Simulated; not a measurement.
## Cost against result

Saddle point of CH10OSi2, closed shell (Si₂H₆ ([SiH3][SiH3]) + CH₄O ([CH3][OH]) → CH₈OSi₂ ([CH3][O][SiH2][SiH3]) + H₂; bonds formed: Si1–O7, H2–H6; bonds broken: Si1–H2, H6–O7), PBE0-D4/def2-TZVP structure:

```xyz
14
angstrom
Si -0.3666 -0.8580 0.5765
H 1.1187 -0.2512 1.4017
H -1.2502 -1.3117 -0.5633
H -0.4355 -1.9956 1.5287
Si -1.3181 1.1355 1.3287
H 1.5148 -0.3899 0.3079
O 1.0616 -0.8427 -0.5960
C 1.0472 -0.1927 -1.8681
H -0.6920 2.2521 0.5601
H -2.7920 1.2242 1.1243
H -1.0098 1.3443 2.7687
H 0.1626 -0.5254 -2.4102
H 1.9440 -0.4812 -2.4146
H 1.0154 0.8923 -1.7442
```

Barriers are electronic and count from the start structure reached by relaxing down the imaginary mode.

Program: an electronic-structure code. Basis: as named in each row. Cores are frozen in the correlated methods. B3LYP uses VWN-RPA correlation. Extrapolation: Hartree–Fock as exp(−7.88 √X), correlation as X^−2.97.

Times are rough, for one single point on 8 threads of a shared host (Arm Neoverse V1).

The estimate by CCSD(T) at an estimated basis limit (MP2 extrapolated from triple and quadruple zeta, plus CCSD(T) − MP2 in triple zeta) is 1.642 eV.

| method | basis | time (s) | barrier (eV) | method less estimate |
| --- | --- | --- | --- | --- |
| HF | STO-3G | under 1 | 3.338 | 1.696 |
| PBE-D4 | STO-3G | under 1 | 1.430 | -0.212 |
| SPW92 | def2-SVP | under 1 | 0.970 | -0.672 |
| B3LYP-D4 | 6-31G | under 1 | 1.850 | 0.209 |
| PBE-D4 | def2-SVP | under 1 | 1.326 | -0.316 |
| PBE0-D4 | def2-SVP | under 1 | 1.510 | -0.132 |
| SPW92 | def2-TZVPP | under 1 | 0.999 | -0.642 |
| PBE-D4 | def2-TZVPP | 1 | 1.337 | -0.305 |
| BLYP-D4 | def2-TZVPP | 1 | 1.488 | -0.154 |
| BHLYP-D4 | def2-TZVPP | 2 | 1.775 | 0.133 |
| B3LYP-D4 | def2-TZVPP | 2 | 1.596 | -0.046 |
| PBE0-D4 | def2-TZVPP | 2 | 1.490 | -0.152 |
| CAM-B3LYP-D4 | def2-TZVPP | 2 | 1.622 | -0.020 |
| wB97M-V | def2-SVP | 3 | 1.577 | -0.065 |
| r2SCAN-D4 | def2-TZVPP | 3 | 1.436 | -0.206 |
| CCSD(T) | def2-SVP | 3 | 1.832 | 0.190 |
| r2SCAN0-D4 | def2-TZVPP | 3 | 1.543 | -0.099 |
| RPA on PBE | def2-TZVPP | 4 | 1.700 | 0.058 |
| B2PLYP | def2-TZVPP | 4 | 1.649 | 0.007 |
| PBE-QIDH | def2-TZVPP | 4 | 1.590 | -0.051 |
| wB97X-V | def2-TZVPP | 5 | 1.647 | 0.006 |
| wB97M-V | def2-TZVPP | 6 | 1.591 | -0.050 |
| B97M-V | def2-TZVPP | 6 | 1.509 | -0.133 |
| MP2 | def2-QZVPP | 22 | 1.575 | -0.067 |
| CCSD(T) | def2-TZVPP | 120 | 1.678 | 0.036 |

All methods are single points on the PBE0-D4 structures.

No T1 diagnostic of these runs exceeds 0.014.

Labels in which every atom is bracketed show which atoms are joined, not bond orders.
